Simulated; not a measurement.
## Which method gave which barrier?

Saddle point of CH$_{7}$AlN$_{2}$, closed shell (CH₇AlN₂ ([CH3][NH][AlH][NH2]) → AlNH₂ ([NH][AlH]) + CH₅N ([CH3][NH2]) (still joined by a long Al–N bond); bonds formed: N2–H5; bonds broken: N4–H5; bonds weakened to dative contacts: Al1–N2), PBE0-D4/def2-TZVP structure:

```xyz
11
angstrom
Al -0.6950 -0.4965 1.3182
N 0.4257 -0.4142 -0.2652
C -0.0294 0.1262 -1.5417
N 0.2987 0.7765 1.8635
H 0.7938 0.4098 0.5470
H -1.8954 -1.5092 1.4695
H 1.1171 -1.1408 -0.4052
H -0.6299 -0.5943 -2.1037
H 0.8103 0.4377 -2.1686
H -0.6454 1.0080 -1.3532
H 0.4495 1.3967 2.6395
```

Program: an electronic-structure code. Basis: def2-TZVPP, with def2-QZVPP for the basis limit. Cores are frozen in the correlated methods. Extrapolation: Hartree–Fock as exp(−7.88 √X), correlation as X^−2.97. Four methods, as single points on the PBE0-D4 structures, gave these electronic barriers from the start structure: 2.130, 2.320, 2.682, 3.111 eV.

(1) The methods were, in alphabetical order, BHLYP-D4, HF, PBE-D4, r2SCAN-D4. Which gave which? (A judgement: the text doesn't fix the answer.)

No T1 diagnostic of these runs exceeds 0.020.

Answers

(1) Computed: PBE-D4 2.130; r2SCAN-D4 2.320; BHLYP-D4 2.682; HF 3.111 eV. For comparison, CCSD(T) at an estimated basis limit (MP2 extrapolated from triple and quadruple zeta, plus CCSD(T) − MP2 in triple zeta) gives 2.444 eV.

Labels in which every atom is bracketed show which atoms are joined, not bond orders.

For scale, one of the runs: CCSD(T)/def2-TZVPP, 233 basis functions, launched by `dft run in.yaml --threads 4 --pin off --events-out ev --progress --plain --max-ram 9574MiB`. The run took 89 s on 4 CPU threads of an Intel Xeon (shared host), with 4.2 GiB of host memory at its peak.
